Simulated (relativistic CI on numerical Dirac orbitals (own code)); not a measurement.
# Ds32+: computed level list

These numbers are calculated, not measured: Dirac-Coulomb-Breit CI, separate exchange-only KLI orbitals for each configuration, model QED (radiative potential, 1s self-energy scaled to tabulated hydrogen-like ionisation energies), unscaled Slater integrals (own radial code, finite nucleus).

Configurations in the expansion (outside the closed core [Kr] 4d10 4f14): 5s2.5p6.5d10, 5s2.5p6.5d9.5f, 5s2.5p6.5d9.6s, 5s2.5p6.5d9.5g, 5s2.5p5.5d10.5f, 5s2.5p6.5d9.6p, 5s2.5p5.5d10.5g, 5s.5p6.5d10.5f, 5s2.5p6.5d9.6d. Double excitations out of closed p, d and f shells are left out; levels of such configurations are missing from the list, as are those of other unlisted configurations, and high levels can miss mixing partners.

```csv
No.,Configuration,Term,J,E (eV),%,jj configuration (%)
1,5s2.5p6.5d10,1S,0,0.000,100,closed (100)
2,5s2.5p6.5d9.5f,3P°,0,187.313,100,5d5/2^5 5f5/2 (100)
3,5s2.5p6.5d9.5f,3P°,1,189.887,75,5d5/2^5 5f5/2 (92)
4,5s2.5p6.5d9.5f,3H°,5,193.029,56,5d5/2^5 5f5/2 (100)
5,5s2.5p6.5d9.5f,3D°,2,193.521,53,5d5/2^5 5f5/2 (96)
6,5s2.5p6.5d9.5f,3F°,3,195.717,57,5d5/2^5 5f5/2 (96)
7,5s2.5p6.5d9.5f,3G°,4,196.207,49,5d5/2^5 5f5/2 (99)
8,5s2.5p6.5d9.5f,3H°,6,199.317,100,5d5/2^5 5f7/2 (100)
9,5s2.5p6.5d9.5f,1D°,2,200.372,51,5d5/2^5 5f7/2 (95)
10,5s2.5p6.5d9.5f,3F°,4,203.353,65,5d5/2^5 5f7/2 (99)
11,5s2.5p6.5d9.5f,3G°,5,204.848,81,5d5/2^5 5f7/2 (100)
12,5s2.5p6.5d9.5f,3D°,3,205.801,45,5d5/2^5 5f7/2 (95)
13,5s2.5p6.5d9.5f,3D°,1,211.706,70,5d5/2^5 5f7/2 (59)
14,5s2.5p6.5d9.6s,3D,3,220.154,100,5d5/2^5 6s (100)
15,5s2.5p6.5d9.6s,1D,2,221.622,56,5d5/2^5 6s (100)
16,5s2.5p6.5d9.5f,3H°,4,224.860,81,5d3/2^3 5d5/2^6 5f5/2 (99)
17,5s2.5p6.5d9.5f,3F°,2,226.487,45,5d3/2^3 5d5/2^6 5f5/2 (95)
18,5s2.5p6.5d9.5f,3G°,3,230.733,71,5d3/2^3 5d5/2^6 5f5/2 (97)
19,5s2.5p6.5d9.5f,3D°,2,231.836,45,5d3/2^3 5d5/2^6 5f7/2 (95)
20,5s2.5p6.5d9.5f,3H°,5,234.269,43,5d3/2^3 5d5/2^6 5f7/2 (100)
21,5s2.5p6.5d9.5f,3F°,3,236.588,37,5d3/2^3 5d5/2^6 5f7/2 (97)
22,5s2.5p6.5d9.5f,3G°,4,237.147,47,5d3/2^3 5d5/2^6 5f7/2 (99)
23,5s2.5p6.5d9.6s,3D,1,253.000,100,5d3/2^3 5d5/2^6 6s (100)
24,5s2.5p6.5d9.6s,3D,2,253.949,56,5d3/2^3 5d5/2^6 6s (100)
25,5s2.5p6.5d9.5f,1P°,1,261.727,92,5d3/2^3 5d5/2^6 5f5/2 (65)
26,5s2.5p6.5d9.6p,3P°,2,270.132,51,5d5/2^5 6p1/2 (100)
27,5s2.5p6.5d9.6p,3F°,3,270.825,45,5d5/2^5 6p1/2 (100)
28,5s2.5p6.5d9.6p,3F°,2,302.994,76,5d3/2^3 5d5/2^6 6p1/2 (100)
29,5s2.5p6.5d9.6p,3D°,1,305.877,48,5d3/2^3 5d5/2^6 6p1/2 (99)
30,5s2.5p6.5d9.6p,3F°,4,351.158,100,5d5/2^5 6p3/2 (100)
```

Energies count from the lowest computed level; ° marks odd parity. Filled j subshells are mostly left out of the jj labels.

The mean weight of the leading LS term, summed over parents, in these 30 levels is 67 %, and that of the leading jj configuration (from the same eigenvectors) 96 %, so jj coupling describes them better and the LS labels are nominal.

At this charge energies of transitions that change n are usually good to better than 1 %, and those within a shell (Δn = 0) to a few per cent.

LS names give the leading component of a level, which can be under half, so a name can repeat, a term be missing and a line seem to break the LS rules.

The calculation behind this took 0.65 s (wall time) on one thread of Intel Xeon 6975P-C (Granite Rapids). The host was shared with other jobs.
